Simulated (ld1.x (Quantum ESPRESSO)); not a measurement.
## Scattering properties, ultrasoft potential for francium

```json
{
 "Element": "francium",
 "Generator": "ld1.x (Quantum ESPRESSO) 7.5",
 "Type": "ultrasoft",
 "Functional": "PBE",
 "Relativity": "fully relativistic",
 "Frozen core": "[Xe] 4f14 5d10",
 "Valence charge": "9",
 "Reference configuration": "6s2 6p6 6d0.5 7s0.5 7p0",
 "Partial waves": "6s (bound): rcut 2.50, rcutus 2.70 bohr; 7s (bound): rcut 2.50, rcutus 2.70 bohr; 6p (bound): rcut 2.95, rcutus 3.25 bohr; 7p (bound, empty): rcut 2.95, rcutus 3.25 bohr; 6d (bound): rcut 4.05, rcutus 4.70 bohr; 6d channel at 1.05 Ry: rcut 4.05, rcutus 4.70 bohr; 5f channel at -0.05 Ry: rcut 3.85, rcutus 5.25 bohr; 5f channel at 1.15 Ry: rcut 3.85, rcutus 5.25 bohr",
 "Local potential": "all-electron potential smoothed inside 2.05 bohr (lloc = -1)",
 "Core correction": "none",
 "Augmentation charge": "PSQ, inside the norm-conserving radii"
}
```

Open shells are filled in proportion to 2j + 1 (rel_dist='average').

The phase is arctan(r·u′/u) with u = r·R(r), unwrapped; energies in Ry, scanned from -4 to 5 Ry. A pole is an energy at which the radial function vanishes at the test radius. The pseudo phase is shifted by a multiple of π to meet the all-electron one at the reference energy, and phase errors are pseudo minus all-electron; the curves can meet again beyond the range given. Levels narrower than the energy grid can be missing from the lists of poles.

```tsv
channel	radius (bohr)	reference energy (Ry)	poles, all-electron	poles, pseudo	unbroken range about the reference energy with phases within 0.05 rad	phase error 1 Ry above the reference energy (rad)
s	5.70	-0.17	0.14, 1.93, 4.63	0.14, 2.68	below 0.8	+0.052
p1/2	5.70	-0.07	0.49, 2.40	0.48, 2.01, 4.38	below 1.0	-0.040
p3/2	5.70	-0.06	-0.82, 0.67, 2.69	-0.82, 0.66, 2.49, 4.32	below 1.4	-0.002
d3/2	5.70	-0.04	0.16, 1.48, 3.69	0.16, 1.46, 2.59, 4.86	below 1.8	-0.000
d5/2	5.70	-0.03	0.19, 1.53, 3.77	0.18, 1.50, 2.54, 4.86	below 1.8	-0.000
f5/2	5.70	-0.05	0.54, 1.36, 3.04	0.52, 1.35, 3.25	below 0.3	-0.014
f7/2	5.70	-0.05	0.55, 1.38, 3.06	0.53, 1.37, 3.24	below 0.3	-0.020
```

The ghost test of this file was not conclusive. Its overlap operator is not positive definite in a basis up to 400 Ry (lowest eigenvalue s -1.17, p1/2 -0.19), so the file is unfit for use: the generalised eigenproblem breaks down once the basis is large enough, and its test numbers describe a broken file.

Phases in the f5/2 channel:

```tsv
E (Ry)	all-electron	pseudo
-4.00	1.485	1.485
-3.52	1.480	1.480
-3.04	1.473	1.473
-2.56	1.465	1.465
-2.08	1.454	1.454
-1.60	1.439	1.439
-1.12	1.417	1.417
-0.64	1.379	1.379
-0.16	1.284	1.284
0.32	-0.170	-0.251
0.80	-2.747	-2.979
1.28	-4.681	-4.682
1.76	-4.885	-4.910
2.24	-7.420	-7.477
2.72	-7.794	-7.780
3.20	-7.878	-7.849
3.68	-7.977	-7.896
4.16	-9.363	-7.954
4.64	-10.874	-8.116
```

Timing: the run behind this took 3.4 s (wall time) on one thread (processor not recorded).
